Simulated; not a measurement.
Input (CCSD(T)/aug-cc-pVDZ):

Input:
```yaml
crystal:
  periodic: [false, false, false]
  atoms:
    - {symbol: C, position_ang: [2.63374915, 0.00260165, -0.52504426]}
    - {symbol: C, position_ang: [1.14168075, 0.31489507, -0.63145777]}
    - {symbol: C, position_ang: [0.29658534, -0.38935146, 0.43612118]}
    - {symbol: C, position_ang: [-1.19204730, -0.07325186, 0.33044447]}
    - {symbol: C, position_ang: [-1.61627854, 1.04093550, 1.04788325]}
    - {symbol: C, position_ang: [-1.92059094, -0.91133522, -0.50797020]}
    - {symbol: H, position_ang: [3.03066208, 0.30758182, 0.44875890]}
    - {symbol: H, position_ang: [3.21766414, 0.51515787, -1.29669235]}
    - {symbol: H, position_ang: [2.81880605, -1.07166530, -0.62774749]}
    - {symbol: H, position_ang: [0.76759569, 0.02186269, -1.61597562]}
    - {symbol: H, position_ang: [0.97811399, 1.39235768, -0.54465482]}
    - {symbol: H, position_ang: [0.45122721, -1.47153454, 0.34661841]}
    - {symbol: H, position_ang: [0.66680733, -0.09468878, 1.42555719]}
    - {symbol: H, position_ang: [-2.63923637, 1.39938192, 0.99577957]}
    - {symbol: H, position_ang: [-0.92807053, 1.59275152, 1.67801403]}
    - {symbol: H, position_ang: [-1.44915477, -1.75575468, -0.99785037]}
    - {symbol: H, position_ang: [-2.97300578, -0.74241249, -0.71166741]}
basis:
  gaussian:
    orbitals: aug-cc-pVDZ
total_charge: -1
magnetization: {spin_polarized: false}
correlation: {method: ccsd_t, electrons: outside_noble_gas}
output: {forces: true}
```

Output:

```
WARN dft: RAYON_NUM_THREADS=12 ignored (pool sized by the plan → 12); use --threads N
Functional definition: HF
integrals: 1.67 GiB planned
2353 factors; integrals over basis functions are off by at most 8.1e-4 eV
1.16 GiB of device memory are held for the factors and their scratch space
mean field: 1.48 GiB planned
mean field evaluation 1: about -6350.4578 eV, gradient 3.9e1 eV
mean field evaluation 2: about -6350.4635 eV, gradient 3.9e1 eV
mean field evaluation 4: about -6355.3092 eV, gradient 4.7e0 eV
mean field evaluation 8: about -6355.3936 eV, gradient 7.6e-4 eV
mean field evaluation 16: about -6355.3865 eV, gradient 2.5e-1 eV
mean field evaluation 32: about -6349.8561 eV, gradient 4.2e-3 eV
mean field evaluation 64: about -6350.4694 eV, gradient 5.6e0 eV
mean field -6355.39358387 eV, -233.5564063667 hartree, gradient 1.4e-6 eV, S^2 0.000000; 0 other end points of the search recorded, 0 dependent functions left out
6 core orbitals not correlated
reference -6355.39358387 eV, -233.5564063667 hartree; 18, 18 occupied and 213, 213 virtual orbitals, 2353 factors
densities: 11.59 GiB planned
second order -24.62411502 eV of doubles, -0.00000000 eV of singles
coupled cluster: 10.78 GiB planned
cycle   1  -25.63447577 eV  change    -1.0e0 eV  update   1.1e-1
cycle   2  -26.28126160 eV  change   -6.5e-1 eV  update   3.4e-2
cycle   3  -26.42710384 eV  change   -1.5e-1 eV  update   1.7e-2
cycle   4  -26.43140386 eV  change   -4.3e-3 eV  update   5.5e-3
cycle   5  -26.42802631 eV  change    3.4e-3 eV  update   3.4e-3
cycle   6  -26.42794560 eV  change    8.1e-5 eV  update   1.5e-3
cycle   7  -26.42800489 eV  change   -5.9e-5 eV  update   7.6e-4
cycle   8  -26.42778447 eV  change    2.2e-4 eV  update   4.4e-4
cycle   9  -26.42767532 eV  change    1.1e-4 eV  update   2.2e-4
cycle  10  -26.42779411 eV  change   -1.2e-4 eV  update   1.2e-4
cycle  11  -26.42777044 eV  change    2.4e-5 eV  update   7.8e-5
cycle  12  -26.42775243 eV  change    1.8e-5 eV  update   4.2e-5
cycle  13  -26.42773713 eV  change    1.5e-5 eV  update   2.4e-5
cycle  14  -26.42772336 eV  change    1.4e-5 eV  update   1.5e-5
cycle  15  -26.42771741 eV  change    6.0e-6 eV  update   8.0e-6
cycle  16  -26.42771590 eV  change    1.5e-6 eV  update   5.0e-6
cycle  17  -26.42771493 eV  change    9.7e-7 eV  update   2.9e-6
cycle  18  -26.42771480 eV  change    1.3e-7 eV  update   1.4e-6
perturbative correction -1.04384720 eV, -0.0383606769 hartree
the calculation of the forces begins
1.16 GiB of device memory are held for the factors and their scratch space
Total energy: -6382.86514586 eV, -234.5659676491 hartree
Atom 0 at     2.633749     0.002602    -0.525044 Å, force    -0.079349    -0.006977     0.024358 eV/Å
Atom 1 at     1.141681     0.314895    -0.631458 Å, force    -0.015898    -0.020471     0.029826 eV/Å
Atom 2 at     0.296585    -0.389351     0.436121 Å, force     0.032645     0.031720    -0.048505 eV/Å
Atom 3 at    -1.192047    -0.073252     0.330444 Å, force     0.604665    -0.151465     0.071494 eV/Å
Atom 4 at    -1.616279     1.040936     1.047883 Å, force    -0.231879     0.449444     0.259698 eV/Å
Atom 5 at    -1.920591    -0.911335    -0.507970 Å, force    -0.348742    -0.297888    -0.334703 eV/Å
Atom 6 at     3.030662     0.307582     0.448759 Å, force     0.161908     0.145093     0.426367 eV/Å
Atom 7 at     3.217664     0.515158    -1.296692 Å, force     0.235464     0.224235    -0.333485 eV/Å
Atom 8 at     2.818806    -1.071665    -0.627747 Å, force     0.067351    -0.470887    -0.054268 eV/Å
Atom 9 at     0.767596     0.021863    -1.615976 Å, force    -0.158000    -0.139894    -0.440849 eV/Å
Atom 10 at     0.978114     1.392358    -0.544655 Å, force    -0.063130     0.482306     0.045612 eV/Å
Atom 11 at     0.451227    -1.471535     0.346618 Å, force     0.064418    -0.491142    -0.048495 eV/Å
Atom 12 at     0.666807    -0.094689     1.425557 Å, force     0.163564     0.142835     0.448489 eV/Å
Atom 13 at    -2.639236     1.399382     0.995780 Å, force    -0.505591     0.173090    -0.026906 eV/Å
Atom 14 at    -0.928071     1.592752     1.678014 Å, force     0.350116     0.271251     0.318317 eV/Å
Atom 15 at    -1.449155    -1.755755    -0.997850 Å, force     0.241758    -0.425936    -0.240196 eV/Å
Atom 16 at    -2.973006    -0.742412    -0.711667 Å, force    -0.519302     0.084684    -0.096754 eV/Å
Dipole moment:     1.403512    -0.020498    -0.253576 e Å
```
